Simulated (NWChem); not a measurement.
```csv
,SMILES,formula,geometry optimised at
A,[SiH3]C1=COC1,C3H6OSi,B3LYP/6-31G* (spherical d)
B,Cl[SiH]1OCO1,CH3ClO2Si,PBE0/def2-SVP
C,FC=C=C(F)Cl,C3HClF2,PBE-D3(BJ)/def2-SVP
D,[SiH3]C1=CO[SiH2]1,C2H6OSi2,PBE0/def2-SVP
```

Problem. Rank by solvation free energy in water, lowest first, as NWChem gives it at M06-2X/def2-SVP with SMD on gas-phase geometries. Flexible species stand in one conformer each, which need not be the lowest.

Solution. B (-4.2 kcal/mol), A (-1.0 kcal/mol), D (0.5 kcal/mol), C (1.6 kcal/mol)
